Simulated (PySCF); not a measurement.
Constitutional and geometric isomers with formula CH3B2N. Isolated molecules, 0 K electronic values unless said otherwise. One relaxed conformer stands for each flexible species; it need not be the lowest. Strings in code marks are SMILES. Quantity: electronic energy of isomers of CH3B2N relative to `B=NB=C` (B–N–B–C torsion 3°). Level 1: PBE-D3(BJ)/def2-TZVP // PBE0-D3(BJ)/def2-TZVP (PySCF). Level 2: PBE0-D3(BJ)/def2-TZVP (PySCF).

| case | level 1 (kcal/mol) | level 2 (kcal/mol) |
|---|---|---|
| `B=C=BN` (C–B–N–H torsion 75°) | 16.3 | 16.6 |
| `[H]/B=C\B=N` (B–C–B–N torsion 0°) | 19.2 | withheld |
| `NB1B=C1` (H–N–B–C torsion 180°) | 37.6 | 37.8 |
| `[H]/B=C/N=B` (B–C–N–B torsion 180°) | 42.8 | 43.5 |
| `B=BN=C` (B–B–N–C torsion 35°) | 57.4 | 63.4 |
| `BB=C=N` (H–B–B–C torsion 105°) | 63.1 | 67.4 |

Task: Fit level 2 = a + b·x to the 5 complete rows by least squares, with x = level 1 in kcal/mol. Give a, b and the rms residual, and predict the withheld value.

Result: Means of the 5 rows: x̄ = 43.44, ȳ = 45.74 kcal/mol. Σ(x − x̄)² = 1352.5 and Σ(x − x̄)(y − ȳ) = 1511, so b = 1.117 and a = ȳ − b·x̄ = -2.78 kcal/mol. The rms residual is 1.42 kcal/mol. At x = 19.2 the line gives 18.7 kcal/mol. The run for `[H]/B=C\B=N` (B–C–B–N torsion 0°) gave 18.6 kcal/mol, so the line is off by 0.1 kcal/mol, within twice the rms residual.

Codes: PySCF.
